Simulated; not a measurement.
Results of a calculation; reference values are marked as such.
All-electron atom: Ge2+ in [Ar] 3d10 4s2. Code: a radial shooting solver on a logarithmic mesh with Libxc functionals. Model: Dirac Kohn-Sham, revPBE, spin-unpolarised, spherical densities, finite nucleus; Fermi nuclear charge, rms radius 4.0742 fm.

Unscreened Slater integrals over Kohn-Sham orbitals (eV). Large and small components are both included. Empty in this configuration: 4p1/2.

integral           value
F0(4s1/2,4s1/2)   12.620
F0(4s1/2,3d5/2)   15.996
G2(4s1/2,3d5/2)   1.6158
F0(4s1/2,3d3/2)   16.008
G2(4s1/2,3d3/2)   1.5934
F0(4s1/2,3p3/2)   16.194
G1(4s1/2,3p3/2)   1.0274
F0(4s1/2,4p1/2)   11.450
G1(4s1/2,4p1/2)   7.5920
F0(3d5/2,3d5/2)   34.366
F2(3d5/2,3d5/2)   16.015
F4(3d5/2,3d5/2)   9.9862
F0(3d5/2,3d3/2)   34.484
F2(3d5/2,3d3/2)   16.068
G2(3d5/2,3d3/2)   16.044
G4(3d5/2,3d3/2)   10.005
F0(3d5/2,3p3/2)   35.878
F2(3d5/2,3p3/2)   17.002
G1(3d5/2,3p3/2)   20.833
G3(3d5/2,3p3/2)   12.735
F0(3d5/2,4p1/2)   13.687
G3(3d5/2,4p1/2)  0.95130
F0(3d3/2,3d3/2)   34.602
F2(3d3/2,3d3/2)   16.123
F0(3d3/2,3p3/2)   36.004
F2(3d3/2,3p3/2)   17.056
G1(3d3/2,3p3/2)   20.874
G3(3d3/2,3p3/2)   12.764
F0(3d3/2,4p1/2)   13.695
G1(3d3/2,4p1/2)   1.0874
F0(3p3/2,3p3/2)   37.819
F2(3p3/2,3p3/2)   18.894
F0(3p3/2,4p1/2)   13.816
G2(3p3/2,4p1/2)  0.69147
F0(4p1/2,4p1/2)   10.581

Timing: the run behind this took 0.1 s of wall time on one thread (processor not recorded).
